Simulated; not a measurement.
Relaxation of a periodic cell of 23 atoms, TiC₁₈Cl₄ (surface graphene monolayer, adsorbate TiCl4), to a largest force component of 0.03 eV/Å in at most 60 steps.

Method: DFT r2SCAN-D3(BJ), scalar-relativistic, plane waves, PAW. Settings: PAW set soft_1, cutoff 500 eV, k mesh 2x2x1, gaussian smearing 0.02 eV, no spin polarisation.

```xyz
23
Lattice="7.3980 0.0000 0.0000 -3.6990 6.4069 0.0000 0.0000 0.0000 13.0000" Properties=species:S:1:pos:R:3
C 0.000 0.000 1.000
C 1.233 0.712 1.000
C -1.233 2.136 1.000
C 0.000 2.847 1.000
C -2.466 4.271 1.000
C -1.233 4.983 1.000
C 2.466 0.000 1.000
C 3.699 0.712 1.000
C 1.233 2.136 1.000
C 2.466 2.847 1.000
C 0.000 4.271 1.000
C 1.233 4.983 1.000
C 4.932 0.000 1.000
C 6.165 0.712 1.000
C 3.699 2.136 1.000
C 4.932 2.847 1.000
C 2.466 4.271 1.000
C 3.699 4.983 1.000
Ti 3.288 3.322 3.210
Cl 4.932 0.949 2.550
Cl 2.678 1.371 4.133
Cl 5.283 3.769 4.133
Cl 3.288 3.322 5.580
```

Where does it end, and by what steps?

It converged. The force dipped under the threshold on the way, but the program's further checks kept it going. Limits of this set-up: coarse k mesh, slab without dipole correction. After 30 steps the energy has fallen by 13.122 eV; Ti19 moved furthest, 2.01 Å. The start is strongly strained (largest force component 13 eV/Å), so its close contacts needn't be bonds. Parted: C8–Cl20 (1.99 → 3.90 Å), C10–Ti19 (2.41 → 4.40 Å), C13–Cl20 (1.82 → 3.60 Å), C14–Cl20 (1.99 → 3.45 Å), C15–Ti19 (2.54 → 4.09 Å), C17–Ti19 (2.54 → 4.79 Å).

| step | energy less start (eV) | largest force component (eV/Å) | accepted |
| --- | --- | --- | --- |
| 0 | 0.0000 | 13.482 | yes |
| 2 | -5.9765 | 5.393 | yes |
| 4 | -8.9181 | 2.128 | yes |
| 6 | -10.7902 | 0.927 | yes |
| 8 | -11.6330 | 0.722 | yes |
| 10 | -12.3041 | 0.665 | yes |
| 12 | -12.7737 | 0.309 | yes |
| 14 | -13.0053 | 0.115 | yes |
| 16 | -13.0922 | 0.056 | yes |
| 18 | -13.1144 | 0.207 | yes |
| 20 | -13.1174 | 0.075 | yes |
| 22 | -13.1185 | 0.061 | yes |
| 24 | -13.1198 | 0.036 | yes |
| 26 | -13.1209 | 0.038 | yes |
| 28 | -13.1214 | 0.052 | yes |
| 30 | -13.1215 | 0.018 | yes |

```xyz
23
Lattice="7.3980 0.0000 0.0000 -3.6990 6.4069 0.0000 0.0000 0.0000 13.0000" Properties=species:S:1:pos:R:3
C -0.015 0.056 0.742
C 1.204 0.759 0.745
C -1.258 2.181 0.743
C -0.015 2.899 0.747
C -2.495 4.332 0.740
C -1.259 5.045 0.746
C 2.440 0.046 0.747
C 3.684 0.764 0.747
C 1.204 2.196 0.745
C 2.440 2.910 0.745
C -0.015 4.327 0.749
C 1.204 5.031 0.746
C 4.903 0.061 0.742
C 6.139 0.774 0.740
C 3.685 2.191 0.748
C 4.903 2.895 0.744
C 2.440 4.317 0.744
C 3.684 5.035 0.740
Ti 3.974 2.352 4.829
Cl 5.597 1.073 4.131
Cl 2.058 1.588 4.120
Cl 4.290 4.390 4.120
Cl 3.966 2.360 7.006
```

Run time: 8.9 min on 2 threads of Intel(R) Xeon(R) 6975P-C (Granite Rapids), with other jobs on the host, peak memory 2.1 GiB.
